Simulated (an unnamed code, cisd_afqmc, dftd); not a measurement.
Species: BPH$_{4}$, charge 0, singlet. BPH4 (SMILES BP).
B3LYP-D3(BJ)/def2-TZVP minimum from the unnamed code:
```
B
H 1 1.1889
H 1 1.1889 2 120.54
P 1 1.8579 2 119.37 3 -170.23
H 4 1.4082 1 105.42 2 -147.77
H 4 1.4082 5 100.59 1 -109.40
```
Charge 0, spin multiplicity 1.

Wanted: enthalpy of formation at 298 K (by atomisation, with harmonic B3LYP-D3(BJ) thermal terms and the atoms' measured values of the G2/97 table; no spin-orbit terms), in kJ/mol. UHF or UKS for unpaired electrons; spin-orbit terms are left out. Correlated methods leave the cores frozen. Rows without X2C or -DK are non-relativistic. AFQMC is phaseless with a CISD trial state; ± is one standard error, without the phaseless bias. Outlying blocks are dropped, and bars are widened where a walk drifts. Over all cases where full CI ran beside it in this data, AFQMC minus full CI had a median of +0.1 mEh and passed +0.4 mEh in a tenth of the cases. CBS(X,Y): correlation extrapolated as X^-3, Hartree-Fock from the larger set (Q,5: extrapolated as (X+1)exp(-9√X)). A bracket is a step between two methods taken in the basis named. Functionals run without relativity, which enters their misses. Double hybrids freeze cores in their MP2 part. '+ core + X2C': CCSD(T) terms for core correlation (cc-pwCVTZ, 1s frozen past Ne) and scalar relativity (cc-pVTZ-DK). For partners of very few electrons the exact lower level stands in for a higher one.

```csv
level,program,enthalpy of formation at 298 K (kJ/mol),difference against the last row
HF/cc-pV(T+d)Z,unnamed code,516.3,426.7
B3LYP/def2-TZVPD,unnamed code,72.7,-16.9
r2SCANh-D4/def2-TZVPD,unnamed code + dftd4,81.1,-8.5
CAM-B3LYP-D3(BJ)/def2-TZVPD,unnamed code + dftd3,62.9,-26.7
wB97M-V/def2-TZVPD,unnamed code,67.7,-21.9
B2PLYP/def2-TZVPD,unnamed code,102.3,12.7
B2GP-PLYP/def2-TZVPD,unnamed code,110.7,21.1
CCSD/cc-pV(Q+d)Z,unnamed code,128.8,39.2
CCSD/cc-pV(5+d)Z,unnamed code,121.2,31.6
CCSD(T)/cc-pV(Q+d)Z,unnamed code,110.5,20.9
"CCSD(T)/CBS(cc-pV(Q+d)Z,cc-pV(5+d)Z)",unnamed code,94.6,5.0
CCSDTQ/cc-pV(D+d)Z,unnamed code,230.1,140.5
AFQMC/CISD/cc-pV(D+d)Z,cisd_afqmc,229.2 ± 0.8,139.6
"CCSD(T)/CBS(cc-pV(Q+d)Z,cc-pV(5+d)Z) + [CCSDT(Q) - CCSD(T)]/cc-pV(T+d)Z + [CCSDTQ - CCSDT(Q)]/cc-pV(D+d)Z + core + X2C",unnamed code,89.6,0.0
```
